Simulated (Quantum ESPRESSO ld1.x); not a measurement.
Lr LXVI, 38 electrons, occupied as [Kr] 4d2.

All-electron calculation, scalar-relativistic Kohn-Sham, LDA (Slater exchange, Perdew-Wang correlation), spin-polarised, spherical densities, point nucleus; open shells are filled with parallel spins first. Program: ld1.x of Quantum ESPRESSO 7.5.

Energy parts (hartree):
total: -33917.673
kinetic: 43353.251
electron-nucleus: -82523.899
Hartree: 5650.748
exchange-correlation: -397.773

Orbitals (lengths in bohr, moments of r in powers of bohr):
| orbital | occ. | eigenvalue (hartree) | <r^4> | <1/r> |
|---|---|---|---|---|
| 1s up | 1 | -5815.50 | 1.034e-07 | 154.6 |
| 1s down | 1 | -5815.49 | 1.034e-07 | 154.6 |
| 2s up | 1 | -1255.93 | 0.00001326 | 36.47 |
| 2s down | 1 | -1255.80 | 0.00001326 | 36.47 |
| 2p up | 3 | -1022.33 | 0.00001395 | 28.01 |
| 2p down | 3 | -1022.21 | 0.00001395 | 28.01 |
| 3s up | 1 | -431.235 | 0.0004449 | 13.39 |
| 3s down | 1 | -431.141 | 0.0004446 | 13.39 |
| 3p up | 3 | -367.361 | 0.0005770 | 11.08 |
| 3p down | 3 | -367.259 | 0.0005763 | 11.09 |
| 3d up | 5 | -323.758 | 0.0004394 | 10.12 |
| 3d down | 5 | -323.630 | 0.0004389 | 10.12 |
| 4s up | 1 | -204.157 | 0.006404 | 6.406 |
| 4s down | 1 | -203.826 | 0.006406 | 6.406 |
| 4p up | 3 | -180.792 | 0.008504 | 5.549 |
| 4p down | 3 | -180.465 | 0.008514 | 5.547 |
| 4d up | 2 | -163.456 | 0.008675 | 5.126 |
| 4d down | 0 | -163.128 | 0.008688 | 5.125 |

The highest occupied level is 4d up at -4447.9 eV. Summed over all electrons, <r^2> = 1.090 bohr^2, which gives a Langevin (diamagnetic) susceptibility term of -0.863 x 10^-6 cm^3/mol. The density falls to 0.001 e/bohr^3 at r = 0.72 bohr.

Timing: the run behind this took 1.4 s of wall time on one thread (processor not recorded).
